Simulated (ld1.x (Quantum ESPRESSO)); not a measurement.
**Pd: PAW pseudisation with LDA (PZ), fully relativistic reference atom.**

Input for ld1.x (Quantum ESPRESSO) 7.5:

```
&input
   title='Pd', zed=46., rel=2, dft='PZ', iswitch=3,
   config='[Kr] 4d10 5s0 5p0', rel_dist='average',
   nld=5, rlderiv=4.30, eminld=-2.0, emaxld=5.0, deld=0.02
 /
 &inputp
   pseudotype=3, lpaw=.true., tm=.true., lloc=-1, rcloc=3.00,
   nlcc=.false.,
   which_augfun='PSQ', rmatch_augfun=1.45,
   file_pseudopw='Pd.UPF', file_wfcaegen='ae.wfc', file_wfcncgen='nc.wfc', file_beta='beta', file_chi='chi', file_wfcusgen='us.wfc'
 /
6
5S  1  0   0.00   0.00  2.20  3.05  0.0
5S  1  0   0.00   0.45  2.20  3.05  0.0
5P  2  1   0.00   0.00  3.35  3.95  0.0
5P  2  1   0.00   2.70  3.35  3.95  0.0
4D  3  2  10.00   0.00  1.50  1.85  0.0
4D  3  2   0.00   2.55  1.50  1.85  0.0
 &test
   configts(1)='4d10 5s0 5p0'
 /
```

Command:

```bash
ld1.x < Pd.in > Pd.out
```

Resulting log (shortened: banner, matrices, multipoles, cross overlaps and the repeated all-electron block are left out):

```
[... start of the log left out ...]
     Wfc 5S LC norm =  0.99996832 SC norm =  0.00003108 missing  0.00000060
     Speed at rcutus      0.291 a.u.,  v/c =  0.002120,  (v/c)^2 =  0.00000449

     Wfc 5P LC norm =  0.99998957 SC norm =  0.00001040 missing  0.00000003
     Speed at rcutus      0.219 a.u.,  v/c =  0.001595,  (v/c)^2 =  0.00000254

     Wfc 5P LC norm =  0.99999079 SC norm =  0.00000787 missing  0.00000135
     Speed at rcutus      0.214 a.u.,  v/c =  0.001558,  (v/c)^2 =  0.00000243

     Wfc 4D LC norm =  0.99982539 SC norm =  0.00017460 missing  0.00000001
     Speed at rcutus      0.730 a.u.,  v/c =  0.005331,  (v/c)^2 =  0.00002842

     Wfc 4D LC norm =  0.99983135 SC norm =  0.00016854 missing  0.00000011
     Speed at rcutus      0.744 a.u.,  v/c =  0.005430,  (v/c)^2 =  0.00002949
      Wfc-us  5S rcutus= 3.069  Estimated cut-off energy=     4.91 Ry
      Wfc-us  5S rcutus= 3.069  Estimated cut-off energy=     6.74 Ry
      Wfc-us  5P rcutus= 3.941  Estimated cut-off energy=     4.82 Ry
      Wfc-us  5P rcutus= 3.941  Estimated cut-off energy=     4.79 Ry
      Wfc-us  5P rcutus= 3.941  Estimated cut-off energy=     5.69 Ry
      Wfc-us  5P rcutus= 3.941  Estimated cut-off energy=     5.55 Ry
      Wfc-us  4D rcutus= 1.861  Estimated cut-off energy=    33.47 Ry
      Wfc-us  4D rcutus= 1.861  Estimated cut-off energy=    33.41 Ry
      Wfc-us  4D rcutus= 1.861  Estimated cut-off energy=    60.27 Ry
      Wfc-us  4D rcutus= 1.861  Estimated cut-off energy=    60.00 Ry

     Required augmentation: PSQ   radius:    1.450000

     Q pseudized with Bessel functions
     Expected ecutrho=     198.4163 due to l1=  2   l2=  2

 %%%%%%%%%%%%%%%%%%%%%%%%%%%%%%%%%%%%%%%%%%%%%%%%%%%%%%%%%%%%%%%%%%%%%%%%%%%%%%
     Error in routine new_paw_hamiltonian (1):
     negative rho
 %%%%%%%%%%%%%%%%%%%%%%%%%%%%%%%%%%%%%%%%%%%%%%%%%%%%%%%%%%%%%%%%%%%%%%%%%%%%%%

     stopping ...
```

The run stopped because the spherical valence density built from the smooth waves and the augmentation charge turned negative at some radius.

The run took about 0.23 s on one core of a shared server CPU.
